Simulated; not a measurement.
Species: Fl. Configuration: [Rn] 5f14 6d10 7s2 7p2 (a chosen configuration; the ground configuration is not known).

Calculated with a radial shooting solver on a logarithmic mesh with Libxc functionals: non-relativistic Kohn-Sham, exchange-only LDA, spin-unpolarised, spherical densities, point nucleus; relativity is left out, which matters for an element this heavy.

Energy parts (hartree):
| part | energy |
|---|---|
| total | -42671.5890 |
| kinetic | 42671.5890 |
| electron-nucleus | -101116.2076 |
| Hartree | 16364.8514 |
| exchange | -591.8218 |

Orbitals (lengths in bohr, moments of r in powers of bohr; r(max) is where P^2 peaks; r(90%) holds 90 % of the orbital's charge):
| orbital | occ. | eigenvalue (hartree) | <r^2> | r(max) | r(90%) | <1/r> |
|---|---|---|---|---|---|---|
| 1s | 2 | -5759.380 | 0.0002344 | 0.008805 | 0.0235 | 113.4 |
| 2s | 2 | -1043.866 | 0.003544 | 0.04737 | 0.0841 | 27.13 |
| 2p | 6 | -1017.172 | 0.002587 | 0.03655 | 0.0745 | 27.19 |
| 3s | 2 | -283.1428 | 0.02068 | 0.1264 | 0.196 | 10.89 |
| 3p | 6 | -269.4101 | 0.01867 | 0.1179 | 0.189 | 10.87 |
| 3d | 10 | -243.6468 | 0.01386 | 0.09104 | 0.168 | 10.84 |
| 4s | 2 | -80.83658 | 0.08651 | 0.2684 | 0.393 | 5.138 |
| 4p | 6 | -74.02156 | 0.08504 | 0.2636 | 0.392 | 5.076 |
| 4d | 10 | -61.17109 | 0.08036 | 0.2494 | 0.388 | 4.958 |
| 4f | 14 | -43.02670 | 0.06783 | 0.2035 | 0.367 | 4.787 |
| 5s | 2 | -20.23408 | 0.3242 | 0.5223 | 0.755 | 2.557 |
| 5p | 6 | -17.21689 | 0.3396 | 0.5294 | 0.777 | 2.477 |
| 5d | 10 | -11.70530 | 0.3772 | 0.5439 | 0.829 | 2.308 |
| 5f | 14 | -4.58099 | 0.4821 | 0.5725 | 0.963 | 1.992 |
| 6s | 2 | -3.48830 | 1.372 | 1.039 | 1.56 | 1.181 |
| 6p | 6 | -2.45121 | 1.597 | 1.097 | 1.70 | 1.090 |
| 6d | 10 | -0.79712 | 2.543 | 1.277 | 2.20 | 0.8649 |
| 7s | 2 | -0.28468 | 9.558 | 2.484 | 4.25 | 0.4297 |
| 7p | 2 | -0.10445 | 16.44 | 3.025 | 5.72 | 0.3318 |

The highest occupied level is 7p at -2.842 eV. Virial ratio -V/T = 2.00000. The electron density at the nucleus is 1.076e+06 e/bohr^3. Summed over all electrons, <r^2> = 105.7 bohr^2, which gives a Langevin (diamagnetic) susceptibility term of -83.7 x 10^-6 cm^3/mol.

The calculation behind this took 0.16 s of wall time on one thread (processor not recorded).
